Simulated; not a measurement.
Input (B3LYP-D3(BJ)/def2-TZVP):

Input:
```yaml
crystal:
  periodic: [false, false, false]
  atoms:
    - {symbol: C, position_ang: [-1.71202652, -0.13447728, -0.00465668]}
    - {symbol: C, position_ang: [-0.32743512, 0.45978184, -0.22245372]}
    - {symbol: C, position_ang: [0.77727481, -0.47754933, 0.03705090]}
    - {symbol: C, position_ang: [2.10169243, -0.01698718, 0.23330513]}
    - {symbol: O, position_ang: [2.43712459, 1.16413173, 0.25187490]}
    - {symbol: H, position_ang: [-1.86608466, -0.99820948, -0.64771700]}
    - {symbol: H, position_ang: [-2.47938366, 0.60175853, -0.22917124]}
    - {symbol: H, position_ang: [-1.83142555, -0.45056664, 1.02908841]}
    - {symbol: H, position_ang: [-0.17313205, 1.35710179, 0.38770782]}
    - {symbol: H, position_ang: [-0.24269542, 0.81145249, -1.26158051]}
    - {symbol: H, position_ang: [0.57867443, -1.53771131, 0.05664775]}
    - {symbol: H, position_ang: [2.85906126, -0.81085955, 0.37007782]}
basis:
  gaussian:
    orbitals: def2-TZVP
hamiltonian:
  xc: b3lyp
  dispersion: d3bj
magnetization: {spin_polarized: true, initial_magnetization: 1}
relax: {f_tol: 0.002, max_steps: 150}
```

Output:

```
Functional definition: B3LYP
integrals: 0.10 GiB planned
1179 factors; their error is unknown
mean field: 1.22 GiB planned
mean field evaluation 1: about -6300.0168 eV, gradient 4.9e1 eV
mean field evaluation 2: about -6291.3069 eV, gradient 6.7e1 eV
mean field evaluation 4: about -6310.3730 eV, gradient 4.8e0 eV
mean field evaluation 8: about -6310.4680 eV, gradient 1.7e-1 eV
mean field evaluation 16: about -6310.4468 eV, gradient 1.1e-3 eV
mean field -6310.44678866 eV, -231.9046421089 hartree, gradient 5.0e-5 eV, S^2 0.763246; 2 other end points of the search recorded, 0 dependent functions left out
the calculation of the forces begins
reference -6310.44706168 eV, -231.9046521419 hartree; 20, 19 occupied and 177, 178 virtual orbitals, 1179 factors
relax step   1: F+E_penalty+E_count = -6310.81750346 eV  Δ(F+E_penalty+E_count) = +0.000e0 eV  max|allowed force component| = 4.925e-1 eV/Å  Δτ_max = 0.0000 Å  (47 SCF iters, accepted)
these checks for a lower state are left out or cut short: starts, cluster_reference, orbital_swaps, neighbouring_geometries, increment
integrals: 0.10 GiB planned
1179 factors; their error is unknown
mean field: 1.22 GiB planned
mean field evaluation 32: about -6310.4622 eV, gradient 1.8e-5 eV
mean field -6310.46218654 eV, -231.9052079703 hartree, gradient 1.9e-5 eV, S^2 0.763536; 0 other end points of the search recorded, 0 dependent functions left out
the calculation of the forces begins
reference -6310.46246054 eV, -231.9052180397 hartree; 20, 19 occupied and 177, 178 virtual orbitals, 1179 factors
relax step   2: F+E_penalty+E_count = -6310.83100942 eV  Δ(F+E_penalty+E_count) = -1.351e-2 eV  max|allowed force component| = 1.805e-1 eV/Å  Δτ_max = 0.0285 Å  (41 SCF iters, accepted)
these checks for a lower state are left out or cut short: starts, cluster_reference, orbital_swaps, neighbouring_geometries, increment
integrals: 0.10 GiB planned
1179 factors; their error is unknown
mean field: 1.22 GiB planned
mean field -6310.46375588 eV, -231.9052656426 hartree, gradient 1.3e-5 eV, S^2 0.763757; 0 other end points of the search recorded, 0 dependent functions left out
the calculation of the forces begins
reference -6310.46402997 eV, -231.9052757152 hartree; 20, 19 occupied and 177, 178 virtual orbitals, 1179 factors
relax step   3: F+E_penalty+E_count = -6310.83201031 eV  Δ(F+E_penalty+E_count) = -1.001e-3 eV  max|allowed force component| = 1.768e-1 eV/Å  Δτ_max = 0.0236 Å  (41 SCF iters, accepted)
these checks for a lower state are left out or cut short: starts, cluster_reference, orbital_swaps, neighbouring_geometries, increment
integrals: 0.10 GiB planned
1179 factors; their error is unknown
mean field: 1.22 GiB planned
mean field -6310.46509734 eV, -231.9053149402 hartree, gradient 1.4e-5 eV, S^2 0.763828; 0 other end points of the search recorded, 0 dependent functions left out
the calculation of the forces begins
reference -6310.46537194 eV, -231.9053250317 hartree; 20, 19 occupied and 177, 178 virtual orbitals, 1179 factors
relax step   4: F+E_penalty+E_count = -6310.83312450 eV  Δ(F+E_penalty+E_count) = -1.114e-3 eV  max|allowed force component| = 8.991e-2 eV/Å  Δτ_max = 0.0243 Å  (42 SCF iters, accepted)
these checks for a lower state are left out or cut short: starts, cluster_reference, orbital_swaps, neighbouring_geometries, increment
integrals: 0.10 GiB planned
1179 factors; their error is unknown
mean field: 1.22 GiB planned
mean field -6310.46558175 eV, -231.9053327423 hartree, gradient 1.1e-5 eV, S^2 0.763783; 0 other end points of the search recorded, 0 dependent functions left out
the calculation of the forces begins
reference -6310.46585622 eV, -231.9053428288 hartree; 20, 19 occupied and 177, 178 virtual orbitals, 1179 factors
relax step   5: F+E_penalty+E_count = -6310.83385631 eV  Δ(F+E_penalty+E_count) = -7.318e-4 eV  max|allowed force component| = 3.131e-2 eV/Å  Δτ_max = 0.0073 Å  (44 SCF iters, accepted)
these checks for a lower state are left out or cut short: starts, cluster_reference, orbital_swaps, neighbouring_geometries, increment
integrals: 0.10 GiB planned
1179 factors; their error is unknown
mean field: 1.22 GiB planned
[...]
relax step  17: F+E_penalty+E_count = -6310.84866763 eV  Δ(F+E_penalty+E_count) = -5.136e-4 eV  max|allowed force component| = 1.547e-1 eV/Å  Δτ_max = 0.0420 Å  (40 SCF iters, accepted)
these checks for a lower state are left out or cut short: starts, cluster_reference, orbital_swaps, neighbouring_geometries, increment
integrals: 0.10 GiB planned
1179 factors; their error is unknown
mean field: 1.23 GiB planned
mean field -6310.47990156 eV, -231.9058589855 hartree, gradient 1.3e-5 eV, S^2 0.764736; 0 other end points of the search recorded, 0 dependent functions left out
the calculation of the forces begins
reference -6310.48017434 eV, -231.9058690100 hartree; 20, 19 occupied and 177, 178 virtual orbitals, 1179 factors
relax step  18: F+E_penalty+E_count = -6310.84913712 eV  Δ(F+E_penalty+E_count) = -4.695e-4 eV  max|allowed force component| = 1.880e-1 eV/Å  Δτ_max = 0.0301 Å  (39 SCF iters, accepted)
these checks for a lower state are left out or cut short: starts, cluster_reference, orbital_swaps, neighbouring_geometries, increment
integrals: 0.10 GiB planned
1179 factors; their error is unknown
mean field: 1.23 GiB planned
mean field evaluation 160: about -6310.5016 eV, gradient 5.1e-2 eV
mean field -6310.47428728 eV, -231.9056526644 hartree, gradient 1.7e-5 eV, S^2 0.764713; 0 other end points of the search recorded, 0 dependent functions left out
the calculation of the forces begins
reference -6310.47456025 eV, -231.9056626959 hartree; 20, 19 occupied and 177, 178 virtual orbitals, 1179 factors
relax step  19: F+E_penalty+E_count = -6310.84376405 eV  Δ(F+E_penalty+E_count) = +5.373e-3 eV  max|allowed force component| = 3.266e-1 eV/Å  Δτ_max = 0.0650 Å  (41 SCF iters, rejected (line search))
these checks for a lower state are left out or cut short: starts, cluster_reference, orbital_swaps, neighbouring_geometries, increment
integrals: 0.10 GiB planned
1179 factors; their error is unknown
mean field: 1.23 GiB planned
mean field -6310.48032053 eV, -231.9058743823 hartree, gradient 2.4e-5 eV, S^2 0.764370; 0 other end points of the search recorded, 0 dependent functions left out
the calculation of the forces begins
reference -6310.48059324 eV, -231.9058844042 hartree; 20, 19 occupied and 177, 178 virtual orbitals, 1179 factors
relax step  20: F+E_penalty+E_count = -6310.84981990 eV  Δ(F+E_penalty+E_count) = -6.828e-4 eV  max|allowed force component| = 3.955e-2 eV/Å  Δτ_max = 0.0280 Å  (39 SCF iters, accepted)
these checks for a lower state are left out or cut short: starts, cluster_reference, orbital_swaps, neighbouring_geometries, increment
integrals: 0.10 GiB planned
1179 factors; their error is unknown
mean field: 1.23 GiB planned
mean field -6310.48033634 eV, -231.9058749634 hartree, gradient 1.2e-5 eV, S^2 0.764442; 0 other end points of the search recorded, 0 dependent functions left out
the calculation of the forces begins
reference -6310.48060920 eV, -231.9058849908 hartree; 20, 19 occupied and 177, 178 virtual orbitals, 1179 factors
relax step  21: F+E_penalty+E_count = -6310.85013841 eV  Δ(F+E_penalty+E_count) = -3.185e-4 eV  max|allowed force component| = 2.527e-2 eV/Å  Δτ_max = 0.0460 Å  (40 SCF iters, accepted)
these checks for a lower state are left out or cut short: starts, cluster_reference, orbital_swaps, neighbouring_geometries, increment
integrals: 0.10 GiB planned
1179 factors; their error is unknown
mean field: 1.23 GiB planned
mean field -6310.48009060 eV, -231.9058659325 hartree, gradient 1.3e-5 eV, S^2 0.764488; 0 other end points of the search recorded, 0 dependent functions left out
the calculation of the forces begins
reference -6310.48036384 eV, -231.9058759740 hartree; 20, 19 occupied and 177, 178 virtual orbitals, 1179 factors
relax step  22: F+E_penalty+E_count = -6310.85024581 eV  Δ(F+E_penalty+E_count) = -1.074e-4 eV  max|allowed force component| = 5.442e-2 eV/Å  Δτ_max = 0.0461 Å  (40 SCF iters, accepted)
these checks for a lower state are left out or cut short: starts, cluster_reference, orbital_swaps, neighbouring_geometries, increment
integrals: 0.10 GiB planned
1179 factors; their error is unknown
mean field: 1.23 GiB planned
mean field evaluation 192: about -6310.4801 eV, gradient 3.8e-4 eV
mean field -6310.48008609 eV, -231.9058657666 hartree, gradient 1.6e-5 eV, S^2 0.764449; 0 other end points of the search recorded, 0 dependent functions left out
the calculation of the forces begins
reference -6310.48035934 eV, -231.9058758084 hartree; 20, 19 occupied and 177, 178 virtual orbitals, 1179 factors
relax step  23: F+E_penalty+E_count = -6310.85029941 eV  Δ(F+E_penalty+E_count) = -5.360e-5 eV  max|allowed force component| = 2.204e-2 eV/Å  Δτ_max = 0.0039 Å  (40 SCF iters, accepted)
these checks for a lower state are left out or cut short: starts, cluster_reference, orbital_swaps, neighbouring_geometries, increment
integrals: 0.10 GiB planned
1179 factors; their error is unknown
mean field: 1.23 GiB planned
mean field -6310.47997505 eV, -231.9058616860 hartree, gradient 2.5e-5 eV, S^2 0.764435; 0 other end points of the search recorded, 0 dependent functions left out
the calculation of the forces begins
reference -6310.48024839 eV, -231.9058717313 hartree; 20, 19 occupied and 177, 178 virtual orbitals, 1179 factors
relax step  24: F+E_penalty+E_count = -6310.85032778 eV  Δ(F+E_penalty+E_count) = -2.837e-5 eV  max|allowed force component| = 5.356e-3 eV/Å  Δτ_max = 0.0124 Å  (39 SCF iters, accepted)
these checks for a lower state are left out or cut short: starts, cluster_reference, orbital_swaps, neighbouring_geometries, increment
integrals: 0.10 GiB planned
1179 factors; their error is unknown
mean field: 1.23 GiB planned
mean field -6310.47989303 eV, -231.9058586720 hartree, gradient 2.6e-5 eV, S^2 0.764434; 0 other end points of the search recorded, 0 dependent functions left out
the calculation of the forces begins
reference -6310.48016648 eV, -231.9058687211 hartree; 20, 19 occupied and 177, 178 virtual orbitals, 1179 factors
relax step  25: F+E_penalty+E_count = -6310.85031899 eV  Δ(F+E_penalty+E_count) = +8.792e-6 eV  max|allowed force component| = 1.342e-2 eV/Å  Δτ_max = 0.0096 Å  (41 SCF iters, rejected (line search))
these checks for a lower state are left out or cut short: starts, cluster_reference, orbital_swaps, neighbouring_geometries, increment
integrals: 0.10 GiB planned
1179 factors; their error is unknown
mean field: 1.23 GiB planned
mean field -6310.47993707 eV, -231.9058602905 hartree, gradient 1.6e-5 eV, S^2 0.764435; 0 other end points of the search recorded, 0 dependent functions left out
the calculation of the forces begins
reference -6310.48021046 eV, -231.9058703375 hartree; 20, 19 occupied and 177, 178 virtual orbitals, 1179 factors
relax step  26: F+E_penalty+E_count = -6310.85033011 eV  Δ(F+E_penalty+E_count) = -2.330e-6 eV  max|allowed force component| = 8.575e-3 eV/Å  Δτ_max = 0.0047 Å  (40 SCF iters, accepted)
these checks for a lower state are left out or cut short: starts, cluster_reference, orbital_swaps, neighbouring_geometries, increment
integrals: 0.10 GiB planned
1179 factors; their error is unknown
mean field: 1.23 GiB planned
mean field -6310.47988885 eV, -231.9058585183 hartree, gradient 2.1e-5 eV, S^2 0.764440; 0 other end points of the search recorded, 0 dependent functions left out
the calculation of the forces begins
reference -6310.48016231 eV, -231.9058685678 hartree; 20, 19 occupied and 177, 178 virtual orbitals, 1179 factors
relax step  27: F+E_penalty+E_count = -6310.85033333 eV  Δ(F+E_penalty+E_count) = -3.219e-6 eV  max|allowed force component| = 2.502e-3 eV/Å  Δτ_max = 0.0064 Å  (40 SCF iters, accepted)
these checks for a lower state are left out or cut short: starts, cluster_reference, orbital_swaps, neighbouring_geometries, increment
integrals: 0.10 GiB planned
1179 factors; their error is unknown
mean field: 1.23 GiB planned
mean field evaluation 224: about -6310.5057 eV, gradient 4.1e-1 eV
mean field -6310.47988533 eV, -231.9058583891 hartree, gradient 1.6e-5 eV, S^2 0.764442; 0 other end points of the search recorded, 0 dependent functions left out
the calculation of the forces begins
reference -6310.48015880 eV, -231.9058684387 hartree; 20, 19 occupied and 177, 178 virtual orbitals, 1179 factors
relax step  28: F+E_penalty+E_count = -6310.85033340 eV  Δ(F+E_penalty+E_count) = -6.890e-8 eV  max|allowed force component| = 1.544e-3 eV/Å  Δτ_max = 0.0003 Å  (40 SCF iters, accepted)
integrals: 0.10 GiB planned
1179 factors; their error is unknown
mean field: 1.23 GiB planned
mean field evaluation 256: about -6310.4799 eV, gradient 1.1e-4 eV
mean field -6310.47988533 eV, -231.9058583891 hartree, gradient 1.6e-5 eV, S^2 0.764442; 3 other end points of the search recorded, 0 dependent functions left out
the calculation of the forces begins
reference -6310.48015880 eV, -231.9058684387 hartree; 20, 19 occupied and 177, 178 virtual orbitals, 1179 factors
Total energy: -6310.85060686 eV, -231.9194821541 hartree
Atom 0 at    -1.629750    -0.087645     0.143706 Å, force     0.000109     0.000208     0.000124 eV/Å
Atom 1 at    -0.330954     0.461169    -0.470473 Å, force    -0.000276    -0.000074    -0.000163 eV/Å
Atom 2 at     0.820543    -0.445523    -0.259111 Å, force     0.001094    -0.000340     0.000439 eV/Å
Atom 3 at     1.997545    -0.067957     0.449330 Å, force    -0.000883    -0.001544    -0.000966 eV/Å
Atom 4 at     2.170488     1.046286     0.947826 Å, force     0.000060     0.001251     0.000472 eV/Å
Atom 5 at    -1.881132    -1.067037    -0.267940 Å, force     0.000066    -0.000094    -0.000022 eV/Å
Atom 6 at    -2.460413     0.588809    -0.061332 Å, force    -0.000093    -0.000022     0.000040 eV/Å
Atom 7 at    -1.532877    -0.189573     1.225205 Å, force    -0.000012     0.000001    -0.000094 eV/Å
Atom 8 at    -0.095203     1.440829    -0.055226 Å, force    -0.000110     0.000030    -0.000083 eV/Å
Atom 9 at    -0.484179     0.589412    -1.549550 Å, force     0.000138     0.000094     0.000139 eV/Å
Atom 10 at     0.766416    -1.459923    -0.642941 Å, force    -0.000239     0.000524     0.000065 eV/Å
Atom 11 at     2.781159    -0.840982     0.540678 Å, force     0.000146    -0.000035     0.000049 eV/Å
Dipole moment:    -0.372577    -0.439153    -0.320964 e Å
```
